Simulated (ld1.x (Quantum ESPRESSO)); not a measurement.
Si (Z = 14): RRKJ pseudisation with PBEsol, scalar-relativistic reference atom.

The input file (ld1.x (Quantum ESPRESSO) 7.5):

```
&input
   title='Si', zed=14., rel=1, dft='PBESOL', iswitch=3,
   config='[Ne] 3s2 3p2',
   nld=2, rlderiv=2.40, eminld=-3.0, emaxld=5.0, deld=0.02
 /
 &inputp
   pseudotype=2, tm=.false., rho0=0.005, lloc=-1, rcloc=1.25,
   nlcc=.true., new_core_ps=.true.,
   file_pseudopw='Si.UPF', file_wfcaegen='ae.wfc', file_wfcncgen='nc.wfc', file_beta='beta', file_chi='chi'
 /
2
3S  1  0   2.00   0.00  1.55  1.55  0.0
3P  2  1   2.00   0.00  2.20  2.20  0.0
 &test
   configts(1)='3s2 3p2'
 /
```

Command:

```bash
ld1.x < Si.in > Si.out
```

The program printed (shortened: banner, matrices, multipoles, cross overlaps and the repeated all-electron block are left out):

```
Program LD1 v.7.5
     --------------------------- All-electron run ----------------------------

     Si
     scalar relativistic calculation

     atomic number is 14.00
     dft =PBESOL   lsd =0 sic =0 latt =0  beta=0.20 tr2=1.0E-14
     Exchange-correlation= PBESOL
                           (   1   4  10   8   0   0   0)
     mesh =1141 r(mesh) = 100.57892 a.u. xmin = -7.00 dx = 0.01250
     1 Ry =  13.60569312 eV, c = 137.03599908

     n l     nl                  e(Ry)          e(Ha)          e(eV)
     1 0     1S 1( 2.00)      -130.9990       -65.4995     -1782.3324
     2 0     2S 1( 2.00)       -10.2257        -5.1129      -139.1279
     2 1     2P 1( 6.00)        -7.0136        -3.5068       -95.4248
     3 0     3S 1( 2.00)        -0.7915        -0.3957       -10.7685
     3 1     3P 1( 2.00)        -0.2982        -0.1491        -4.0571

     final scf error:  6.2E-15 reached in  20 iterations

     Etot =    -578.597829 Ry,    -289.298915 Ha,   -7872.224505 eV

     Ekin =     579.894884 Ry,     289.947442 Ha,    7889.871831 eV
     Encl =   -1382.421929 Ry,    -691.210964 Ha,  -18808.808532 eV
     Eh   =     264.113140 Ry,     132.056570 Ha,    3593.442338 eV
     Exc  =     -40.183924 Ry,     -20.091962 Ha,    -546.730142 eV

     normalization and overlap integrals

     s(1S/1S) =  1.000000  <r> =   0.1114  <r2> =    0.0167  r(max) =   0.0723
     s(2S/2S) =  1.000000  <r> =   0.5688  <r2> =    0.3868  r(max) =   0.4543
     s(2P/2P) =  1.000000  <r> =   0.5380  <r2> =    0.3655  r(max) =   0.3861
     s(3S/3S) =  1.000000  <r> =   2.1657  <r2> =    5.4671  r(max) =   1.7967
     s(3P/3P) =  1.000000  <r> =   2.7905  <r2> =    9.3722  r(max) =   2.1672

     ------------------------ End of All-electron run ------------------------

     --------------------- Generating NC pseudopotential ---------------------

      Generating local potential from pseudized AE potential:
      Matching radius rcloc =   1.2500

      Local pseudo, rcloc= 1.235 Estimated cut-off energy=    15.63 Ry

      Computing core charge for nlcc:

       r > 1.13 : true rho core
      Core charge pseudized with two Bessel functions
      Integrated core pseudo-charge :   4.12

      Wfc   3S  rcut= 1.546  Estimated cut-off energy=       17.69 Ry
      Using 4 Bessel functions for this wfc, rho(0) = 0.005
      This function has    0 nodes for 0 < r <    1.546

      Wfc   3P  rcut= 2.194  Estimated cut-off energy=       36.08 Ry
      This function has    0 nodes for 0 < r <    2.194

     ------------------- End of pseudopotential generation -------------------

     Computing logarithmic derivative in   2.41021
     Computing logarithmic derivative in   2.41021
     Computing the partial wave expansion
     R is outside the sphere for l=    0 j= 0.00
     R is outside the sphere for l=    1 j= 0.00

     ---------------------- Testing the pseudopotential ----------------------

     Si
     scalar relativistic calculation

     atomic number is 14.00   valence charge is  4.00
     dft =PBESOL   lsd =0 sic =0 latt =0  beta=0.20 tr2=1.0E-14
     mesh =1141 r(mesh) = 100.57892 xmin = -7.00 dx = 0.01250

     n l     nl             e AE (Ry)        e PS (Ry)    De AE-PS (Ry)
     1 0     3S   1( 2.00)       -0.79147       -0.79147        0.00000
     2 1     3P   1( 2.00)       -0.29819       -0.29819        0.00000

     eps = 1.7E-15  iter =  3

     Etot =    -578.597829 Ry,    -289.298915 Ha,   -7872.224505 eV
     Etotps =   -14.269446 Ry,      -7.134723 Ha,    -194.145702 eV

     Ekin =       2.595999 Ry,       1.297999 Ha,      35.320361 eV
     Encl =     -15.487886 Ry,      -7.743943 Ha,    -210.723418 eV
     Ehrt =       5.864174 Ry,       2.932087 Ha,      79.786157 eV
     Ecxc =      -8.914794 Ry,      -4.457397 Ha,    -121.291949 eV
     (Ecc =      -6.754285 Ry,      -3.377143 Ha,     -91.896731 eV)
     Epseu=       1.673060 Ry,       0.836530 Ha,      22.763147 eV

     ---------------------- End of pseudopotential test ----------------------
```

Generation and configuration tests took about 0.69 s on one core of a shared server CPU.
